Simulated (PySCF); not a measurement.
Someone meant to run M062X/STO-3G (PySCF) on C5H7FO3 (SMILES C=C(F)C(=O)OCCO), singlet, at a GFN2-xTB geometry.

The PySCF input:
```python
from pyscf import gto, scf, dft

mol = gto.M(
    atom='''
C     2.15573175   -1.28139252    0.15319051
C     1.88249419   -0.05214001    0.56265108
F     2.80713338    0.67781153    1.20854290
C     0.58121896    0.66182709    0.39996774
O     0.32309313    1.72967712    0.88697556
O    -0.25879003   -0.04343278   -0.36276187
C    -1.55289247    0.52624254   -0.54928930
C    -2.38958239   -0.43327945   -1.38303749
O    -2.82045466   -1.48569687   -0.55395323
H     3.12143483   -1.72351365    0.32517004
H     1.40635785   -1.85668018   -0.35557155
H    -1.45184089    1.49413494   -1.05114403
H    -2.02423289    0.67871011    0.42662084
H    -1.77736006   -0.80935513   -2.21323218
H    -3.24895019    0.11676957   -1.79191564
H    -3.30221676   -2.13229494   -1.07979227
''',
    basis='sto-3g',
    verbose=4,
    spin=2,
)

mf = dft.UKS(mol)
mf.xc = 'm062x'
mf.kernel()
mf.analyze()
```

The log (banner, timings and long lists left out):

```
PySCF version 2.14.0

[INPUT] verbose = 4
[INPUT] num. atoms = 16
[INPUT] num. electrons = 70
[INPUT] charge = 0
[INPUT] spin (= nelec alpha-beta = 2S) = 2
[INPUT] symmetry False subgroup None
[INPUT] Mole.unit = angstrom
[INPUT] Symbol           X                Y                Z      unit          X                Y                Z       unit  Magmom
[...]
nuclear repulsion = 454.397678658469
number of shells = 34
number of NR pGTOs = 156
number of NR cGTOs = 52
basis = sto-3g
ecp = {}

******** <class 'pyscf.dft.uks.UKS'> ********
method = UKS
initial guess = minao
damping factor = 0
level_shift factor = 0
DIIS = <class 'pyscf.scf.diis.CDIIS'>
diis_start_cycle = 1
diis_space = 8
diis_damp = 0
SCF conv_tol = 1e-09
SCF conv_tol_grad = None
SCF max_cycles = 50
direct_scf = True
direct_scf_tol = 1e-13
number electrons alpha = 36  beta = 34
XC library pyscf.dft.libxc version 7.1.2
    S. Lehtola, C. Steigemann, M. J. T. Oliveira, and M. A. L. Marques,  SoftwareX 7, 1–5 (2018)
XC functionals = m062x
    Y. Zhao and D. G. Truhlar,  Theor. Chem. Acc. 120, 215 (2008)
    Y. Zhao and D. G. Truhlar,  Theor. Chem. Acc. 120, 215 (2008)
radial grids:
    Treutler-Ahlrichs [JCP 102, 346 (1995); DOI:10.1063/1.469408] (M4) radial grids

becke partition: Becke, JCP 88, 2547 (1988); DOI:10.1063/1.454033
pruning grids: <function nwchem_prune>
grids dens level: 3
symmetrized grids: False
atomic radii adjust function: <function treutler_atomic_radii_adjust>
small_rho_cutoff = 0
Set gradient conv threshold to 3.16228e-05
tot grids = 195760
init E= -515.071045296537

cycle= 1 E= -512.718697257888  delta_E= 2.35  |g|= 0.671  |ddm|= 3.83
cycle= 2 E= -511.852152139767  delta_E= 0.867  |g|= 1.37  |ddm|= 2.52

cycle= 3 E= -512.999688339328  delta_E= -1.15  |g|= 0.298  |ddm|= 2.06

cycle= 4 E= -513.070804038699  delta_E= -0.0711  |g|= 0.0547  |ddm|= 0.522
cycle= 5 E= -513.075752430485  delta_E= -0.00495  |g|= 0.0324  |ddm|= 0.203
cycle= 6 E= -513.076876787544  delta_E= -0.00112  |g|= 0.0177  |ddm|= 0.0655
cycle= 7 E= -513.077409042682  delta_E= -0.000532  |g|= 0.00576  |ddm|= 0.0715
cycle= 8 E= -513.077457749217  delta_E= -4.87e-05  |g|= 0.0021  |ddm|= 0.0178
cycle= 9 E= -513.077467512301  delta_E= -9.76e-06  |g|= 0.000935  |ddm|= 0.0071
cycle= 10 E= -513.077471687411  delta_E= -4.18e-06  |g|= 0.000654  |ddm|= 0.00544
cycle= 11 E= -513.07747382551  delta_E= -2.14e-06  |g|= 0.000231  |ddm|= 0.00513
cycle= 12 E= -513.077474228062  delta_E= -4.03e-07  |g|= 0.000114  |ddm|= 0.00235
[...]
converged SCF energy = -513.077474345734  <S^2> = 2.0201222  2S+1 = 3.0133849
Total Energy =                        -513.077474345733549
[...]
spin_pop of  6 C 2pz      -0.00013
spin_pop of  7 C 1s        0.00000
spin_pop of  7 C 2s        0.00002
spin_pop of  7 C 2px       0.00003
spin_pop of  7 C 2py       0.00002
spin_pop of  7 C 2pz       0.00003
spin_pop of  8 O 1s        0.00000
spin_pop of  8 O 2s        0.00000
spin_pop of  8 O 2px      -0.00000
spin_pop of  8 O 2py       0.00001
spin_pop of  8 O 2pz      -0.00001
spin_pop of  9 H 1s       -0.04167
spin_pop of  10 H 1s       -0.04204
spin_pop of  11 H 1s       -0.00003
spin_pop of  12 H 1s       -0.00002
spin_pop of  13 H 1s       -0.00002
spin_pop of  14 H 1s       -0.00007
spin_pop of  15 H 1s        0.00001
 ** Mulliken Spin Density (per atom)  **
spin density of  0 C =      1.03576
spin density of  1 C =      0.62325
spin density of  2 F =      0.21637
spin density of  3 C =     -0.07058
spin density of  4 O =      0.28758
spin density of  5 O =     -0.00695
spin density of  6 C =     -0.00167
spin density of  7 C =      0.00010
spin density of  8 O =     -0.00001
spin density of  9 H =     -0.04167
spin density of  10 H =     -0.04204
spin density of  11 H =     -0.00003
spin density of  12 H =     -0.00002
spin density of  13 H =     -0.00002
spin density of  14 H =     -0.00007
spin density of  15 H =      0.00001
 ** Mulliken pop alpha/beta on meta-lowdin orthogonal AOs **
 ** Mulliken pop       alpha | beta **
In total            36.00000 | 34.00000
 ** Mulliken atomic charges   ( Nelec_alpha | Nelec_beta ) **
charge of  0C =     -0.09886  (     3.56731      2.53155 )
charge of  1C =      0.03579  (     3.29373      2.67048 )
charge of  2F =      0.04012  (     4.58813      4.37176 )
charge of  3C =      0.12219  (     2.90362      2.97420 )
charge of  4O =     -0.20442  (     4.24600      3.95842 )
charge of  5O =     -0.14793  (     4.07049      4.07744 )
charge of  6C =      0.01616  (     2.99108      2.99275 )
charge of  7C =      0.00852  (     2.99579      2.99569 )
charge of  8O =     -0.20859  (     4.10429      4.10430 )
charge of  9H =      0.05762  (     0.45035      0.49203 )
charge of  10H =      0.07115  (     0.44341      0.48544 )
charge of  11H =      0.04610  (     0.47693      0.47697 )
charge of  12H =      0.05329  (     0.47334      0.47336 )
charge of  13H =      0.03550  (     0.48224      0.48226 )
charge of  14H =      0.03169  (     0.48412      0.48419 )
charge of  15H =      0.14168  (     0.42916      0.42916 )
Dipole moment(X, Y, Z, Debye): -0.17212, -1.67127, -2.00641
```

Problem. Why isn't this the intended calculation, and what should change?

Solution. The spin was typed as 2, another state of the same parity. The run ends without an error, but with the wrong result: -513.07747 Eh against -513.23778 Eh for the correct input (100.6 kcal/mol). Signs: electrons (alpha, beta) 36, 34 in place of 35, 35; <S^2> 2.02 in place of 0.00. Mend: spin=0.
```diff
     basis='sto-3g',
-    spin=2,
 )
-mf = dft.UKS(mol)
+mf = dft.RKS(mol)
 mf.xc = 'm062x'
```
